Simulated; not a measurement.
Results of a calculation; reference values are marked as such.
Sb, 51 electrons, occupied as [Kr] 4d10 5s2 5p3.

Code: a radial shooting solver on a logarithmic mesh with Libxc functionals. Model: Dirac Kohn-Sham, exchange-only B88, spin-unpolarised, spherical densities, finite nucleus; open shells fill j = l - 1/2 first; Fermi nuclear charge, rms radius 4.6802 fm.

Energy parts (eV):
| part | energy |
|---|---|
| total | -176367.788 |
| kinetic | 186170.635 |
| electron-nucleus | -428384.781 |
| Hartree | 70435.157 |
| exchange | -4588.798 |

Orbitals (lengths in bohr, moments of r in powers of bohr; <r^-3> diverges for s and p1/2; r(max) is where P^2 peaks; r(90%) holds 90 % of the orbital's charge):
orbital  occ.  eigenvalue (eV)      <r>  <r^-3>   r(max)  r(90%)
1s1/2       2        -30286.35  0.02842       -  0.01835  0.0511
2s1/2       2        -4606.183   0.1222       -   0.1038   0.189
2p1/2       2        -4309.704   0.1032       -  0.07982   0.169
2p3/2       4        -4057.767   0.1087    4598  0.08443   0.177
3s1/2       2        -901.7220   0.3303       -   0.3001   0.486
3p1/2       2        -780.4869   0.3209       -   0.2865   0.483
3p3/2       4        -734.0108   0.3322   865.3   0.2969   0.499
3d3/2       4        -519.7585   0.3034   136.8   0.2425   0.478
3d5/2       6        -510.0979   0.3070   127.3   0.2454   0.483
4s1/2       2        -147.2474   0.7908       -   0.7228    1.14
4p1/2       2        -106.2451   0.8325       -   0.7457    1.22
4p3/2       4         -97.6317   0.8619   160.4   0.7702    1.27
4d3/2       4         -32.8638    1.025   18.05   0.8417    1.58
4d5/2       6         -31.6207    1.038   16.60   0.8509    1.61
5s1/2       2         -11.8260    2.238       -    1.897    3.32
5p1/2       2          -4.3485    2.888       -    2.282    4.45
5p3/2       1          -3.7630    3.049   10.64    2.391    4.72

The highest occupied level is 5p3/2 at -3.763 eV. The density falls to 0.001 e/bohr^3 at r = 4.73 bohr. The electron density at the nucleus is 2.09e+05 e/bohr^3.

The calculation behind this took 0.13 s (wall time) on one thread (processor not recorded).
